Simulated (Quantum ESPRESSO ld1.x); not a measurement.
Values are calculated unless marked as measured or tabulated.
All-electron atom: Pa15+ in [Xe] 4f14 5d8. Level of theory: scalar-relativistic Kohn-Sham, LDA (Slater exchange, VWN5 correlation), spin-polarised, spherical densities, point nucleus; open shells are filled with parallel spins first (ld1.x of Quantum ESPRESSO 7.5).

Normalised radial functions P(r) = r R(r), r in bohr:

r	5s up	5d up
0.001237	0.1662	0.0000
0.001624	0.1946	0.0001
0.002115	0.2235	0.0002
0.002776	0.2524	0.0004
0.003643	0.2767	0.0008
0.004744	0.2903	0.0016
0.006227	0.2862	0.0032
0.008173	0.2532	0.0066
0.01073	0.1804	0.0131
0.01397	0.0647	0.0251
0.01834	-0.0969	0.0478
0.02407	-0.2754	0.0879
0.03134	-0.4096	0.1513
0.04114	-0.4233	0.2475
0.054	-0.2345	0.3686
0.07031	0.1318	0.4774
0.09229	0.5184	0.5083
0.1211	0.5894	0.3607
0.1577	0.1504	0.0044
0.207	-0.5768	-0.4650
0.2718	-0.8716	-0.7292
0.3539	-0.2750	-0.4987
0.4645	0.8365	0.2193
0.6097	1.4815	0.9886
0.7939	1.2515	1.2872
1.042	0.6105	1.0113
1.368	0.1672	0.4941
1.781	0.0245	0.1460
2.338	0.0014	0.0212

5s up: eigenvalue -546.78 eV, 4 radial nodes at r = 0.0157, 0.0645, 0.167, 0.380 bohr, <r> = 0.671 bohr, 90 % of the charge inside 0.944 bohr. 5d up: eigenvalue -336.01 eV, 2 radial nodes at r = 0.158, 0.432 bohr, <r> = 0.847 bohr, 90 % of the charge inside 1.21 bohr.

Timing: the calculation behind this took 0.88 s on one thread (processor not recorded).
